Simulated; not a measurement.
Consider the hydrogenolysis of the Al–C bond: `[CH3][Al]([NH2])[Br]` + H₂ → `[NH2][AlH][Br]` + CH₄.

Computed with an electronic-structure code on PBE0-D4/def2-TZVP structures; ΔE is electronic, products minus reactants. CCSD(T)/CBS adds triple-zeta CCSD(T) − MP2 to the extrapolated MP2 energy (def2 sets, frozen cores). This one scheme is used for every species. DFT in def2-TZVPP. HSE06 is defined as in plane-wave codes. For Br outer-core shells are correlated without core-valence functions, which leaves a few kJ/mol of doubt a bond. Scalar relativity is left out up to krypton. Each species was taken in one conformer, which may not be the lowest.

`[CH3][Al]([NH2])[Br]`:

Cartesian coordinates in Å:
```
C -0.394 -1.206 0.833
Al 0.227 -0.001 -0.551
N 0.239 1.752 -0.393
Br 0.997 -0.810 -2.525
H 0.390 -1.916 1.109
H -0.701 -0.670 1.734
H -1.245 -1.794 0.481
H -0.070 2.259 0.420
H 0.558 2.386 -1.107
```

H₂:

Cartesian coordinates in Å:
```
H -0.313 0.093 0.181
H 0.313 -0.093 -0.181
```

`[NH2][AlH][Br]`:

```xyz
6

N     0.305    0.605    0.742
Al   -0.074   -0.391   -0.654
Br   -1.919   -1.687   -0.536
H     1.100    1.220    0.801
H    -0.238    0.641    1.589
H     0.827   -0.389   -1.941
```

CH₄:

```xyz
5

C     0.000    0.000    0.000
H    -0.339   -0.670    0.790
H    -0.202    1.032    0.287
H    -0.530   -0.230   -0.924
H     1.071   -0.131   -0.153
```

```json
{"level": "revPBE-D4", "ΔE (kcal/mol)": "-3.8"}
{"level": "BLYP-D4", "ΔE (kcal/mol)": "-4.8"}
{"level": "HSE06-D4", "ΔE (kcal/mol)": "-5.0"}
{"level": "PBE-QIDH", "ΔE (kcal/mol)": "-5.4"}
```

(1) What does CCSD(T)/CBS give? (Best estimate.)

Largest T1 diagnostic among the species: 0.008.

Results:

(1) The calculation gave: -4.7 kcal/mol. The listed levels differ from it by 0.9, -0.1, -0.3, -0.7 kcal/mol.

From BLYP to BHLYP (50 % exact exchange), in def2-TZVPP and without D4, ΔE moves by −1.2 kcal/mol. Leaving LDA and LC-ωPBE aside and taking each functional with its dispersion term where it has one, the values, not all of them listed here, spread over 4.3 kcal/mol, from B97M-V to revPBE-D4. LDA lies +1.0 kcal/mol from PBE without D4.

CCSD(T)/CBS has its own doubt, a few kJ/mol and more with outer-core shells, so smaller differences from it don't rank the levels.

Wall times of runs on species here (2 to 9 atoms): revPBE-D4/def2-TZVPP single point (4 runs), 0.1 to 1.9 s each; PBE-D4/def2-TZVPP single point (4 runs), 0.1 to 2.2 s each; PBE0-D4/def2-TZVPP single point (4 runs), 0.05 to 3 s each; B97M-V/def2-TZVPP single point (4 runs), 0.15 to 10 s each; PBE0-D4/def2-TZVP relaxation (4 runs), 0.15 to 21 s each; PBE0-D4/def2-TZVP vibrational analysis (4 runs), 0.15 to 80 s each. They ran on 2 to 4 threads (processor not recorded). The program was a development build.
